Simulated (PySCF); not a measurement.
CH2N, charge +1. Atoms are numbered in the order given.

```xyz
4

C      0.0000     0.0000     0.5974
N      0.0000     0.0000    -0.5312
H      0.0000     0.0000     1.6805
H      0.0000     0.0000    -1.5463
```
Charge +1, spin multiplicity 1.

Geometry: PBE0-D3(BJ)/def2-TZVPD. The isomer is the one that the SMILES or the coordinates give; other isomers of the formula were not compared.

These are M06-2X/def2-TZVPD (PySCF) values and carry that method's errors.

Mulliken values depend strongly on the basis, most of all with diffuse functions as here. Atomic charges (e):

| atom | Mulliken | IAO | meta-Löwdin |
|---|---|---|---|
| C1 | 0.01 | … | 0.31 |
| N2 | 0.13 | … | 0.02 |
| H3 | 0.42 | … | 0.28 |
| H4 | 0.45 | … | 0.38 |

Problem. Some entries are withheld; supply them. (The exact figures need the calculation; the answer reports its results.)

Solution. 
- C1, IAO: 0.32
- N2, IAO: -0.06
- H3, IAO: 0.32
- H4, IAO: 0.42
